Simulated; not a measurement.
Results of a calculation; reference values are marked as such.
All-electron atom: Rg in [Rn] 5f14 6d10 7d1 (a chosen configuration; the ground configuration is not known).

Code: a radial shooting solver on a logarithmic mesh with Libxc functionals. Model: Dirac Kohn-Sham, PW91, spin-unpolarised, spherical densities, point nucleus; open shells are shared between the two j in proportion to 2j + 1.

Energy parts (hartree):
part                        energy
total                  -46349.2562
kinetic                 67045.9406
electron-nucleus      -129236.8801
Hartree                 16537.8947
exchange-correlation     -696.2115

Orbitals (lengths in bohr, moments of r in powers of bohr; <r^-3> diverges for s and p1/2; r(90%) holds 90 % of the orbital's charge):
[
 {"orbital": "1s1/2", "occ.": "2", "eigenvalue (hartree)": "-6915.464", "<r^-3>": "-", "r(90%)": "0.0189"},
 {"orbital": "2s1/2", "occ.": "2", "eigenvalue (hartree)": "-1399.110", "<r^-3>": "-", "r(90%)": "0.0658"},
 {"orbital": "2p1/2", "occ.": "2", "eigenvalue (hartree)": "-1354.321", "<r^-3>": "-", "r(90%)": "0.0558"},
 {"orbital": "2p3/2", "occ.": "4", "eigenvalue (hartree)": "-973.6563", "<r^-3>": "71540", "r(90%)": "0.0735"},
 {"orbital": "3s1/2", "occ.": "2", "eigenvalue (hartree)": "-373.4332", "<r^-3>": "-", "r(90%)": "0.161"},
 {"orbital": "3p1/2", "occ.": "2", "eigenvalue (hartree)": "-353.6861", "<r^-3>": "-", "r(90%)": "0.154"},
 {"orbital": "3p3/2", "occ.": "4", "eigenvalue (hartree)": "-261.7982", "<r^-3>": "19360", "r(90%)": "0.186"},
 {"orbital": "3d3/2", "occ.": "4", "eigenvalue (hartree)": "-234.1366", "<r^-3>": "3505", "r(90%)": "0.165"},
 {"orbital": "3d5/2", "occ.": "6", "eigenvalue (hartree)": "-218.3617", "<r^-3>": "2351", "r(90%)": "0.173"},
 {"orbital": "4s1/2", "occ.": "2", "eigenvalue (hartree)": "-105.9580", "<r^-3>": "-", "r(90%)": "0.333"},
 {"orbital": "4p1/2", "occ.": "2", "eigenvalue (hartree)": "-96.72802", "<r^-3>": "-", "r(90%)": "0.332"},
 {"orbital": "4p3/2", "occ.": "4", "eigenvalue (hartree)": "-70.65741", "<r^-3>": "5649", "r(90%)": "0.392"},
 {"orbital": "4d3/2", "occ.": "4", "eigenvalue (hartree)": "-57.25246", "<r^-3>": "998.8", "r(90%)": "0.388"},
 {"orbital": "4d5/2", "occ.": "6", "eigenvalue (hartree)": "-53.03076", "<r^-3>": "645.7", "r(90%)": "0.404"},
 {"orbital": "4f5/2", "occ.": "6", "eigenvalue (hartree)": "-35.42658", "<r^-3>": "175.1", "r(90%)": "0.387"},
 {"orbital": "4f7/2", "occ.": "8", "eigenvalue (hartree)": "-34.19000", "<r^-3>": "158.8", "r(90%)": "0.394"},
 {"orbital": "5s1/2", "occ.": "2", "eigenvalue (hartree)": "-27.17239", "<r^-3>": "-", "r(90%)": "0.648"},
 {"orbital": "5p1/2", "occ.": "2", "eigenvalue (hartree)": "-23.15937", "<r^-3>": "-", "r(90%)": "0.666"},
 {"orbital": "5p3/2", "occ.": "4", "eigenvalue (hartree)": "-15.76245", "<r^-3>": "1594", "r(90%)": "0.786"},
 {"orbital": "5d3/2", "occ.": "4", "eigenvalue (hartree)": "-10.18955", "<r^-3>": "253.5", "r(90%)": "0.849"},
 {"orbital": "5d5/2", "occ.": "6", "eigenvalue (hartree)": "-9.14450", "<r^-3>": "160.3", "r(90%)": "0.886"},
 {"orbital": "5f5/2", "occ.": "6", "eigenvalue (hartree)": "-2.61795", "<r^-3>": "31.40", "r(90%)": "1.09"},
 {"orbital": "5f7/2", "occ.": "8", "eigenvalue (hartree)": "-2.40415", "<r^-3>": "27.91", "r(90%)": "1.12"},
 {"orbital": "6s1/2", "occ.": "2", "eigenvalue (hartree)": "-4.85773", "<r^-3>": "-", "r(90%)": "1.34"},
 {"orbital": "6p1/2", "occ.": "2", "eigenvalue (hartree)": "-3.46275", "<r^-3>": "-", "r(90%)": "1.45"},
 {"orbital": "6p3/2", "occ.": "4", "eigenvalue (hartree)": "-1.98571", "<r^-3>": "293.3", "r(90%)": "1.81"},
 {"orbital": "6d3/2", "occ.": "4", "eigenvalue (hartree)": "-0.51048", "<r^-3>": "26.78", "r(90%)": "2.61"},
 {"orbital": "6d5/2", "occ.": "6", "eigenvalue (hartree)": "-0.40618", "<r^-3>": "15.30", "r(90%)": "2.85"},
 {"orbital": "7d3/2", "occ.": "0.4", "eigenvalue (hartree)": "-0.02724", "<r^-3>": "0.2336", "r(90%)": "15.3"},
 {"orbital": "7d5/2", "occ.": "0.6", "eigenvalue (hartree)": "-0.02625", "<r^-3>": "0.1628", "r(90%)": "15.6"}
]

The highest occupied level is 7d5/2 at -0.714 eV. The density falls to 0.001 e/bohr^3 at r = 4.07 bohr. Summed over all electrons, <r^2> = 192.4 bohr^2, which gives a Langevin (diamagnetic) susceptibility term of -152 x 10^-6 cm^3/mol.

The run behind this took 0.26 s on one thread (processor not recorded).
